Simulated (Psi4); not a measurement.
H₄BFS, singlet, geometry from GFN2-xTB.

The Psi4 input:
```
memory 2 GB

molecule mol {
0 1
B    -0.553182   -0.561379   -0.853216
H    -0.354585   -1.718064   -0.734122
H    -1.652578   -0.140758   -0.930367
F     0.368472    0.106054   -1.584724
S     0.004068    0.147206    1.156250
H     1.303002   -0.059819    0.938338
H     0.088730    1.415750    0.754751
}

set {
  basis cc-pvdz
  reference rhf
  freeze_core true
}

energy('fno-ccsd(t)')
print_variables()
```

Question: Predict the nuclear repulsion energy from FNO-CCSD(T)/cc-pVDZ (Psi4).

Answer: 99.0906 Eh

Question: What is the computed number of basis functions (FNO-CCSD(T)/cc-pVDZ)?

Answer: 66
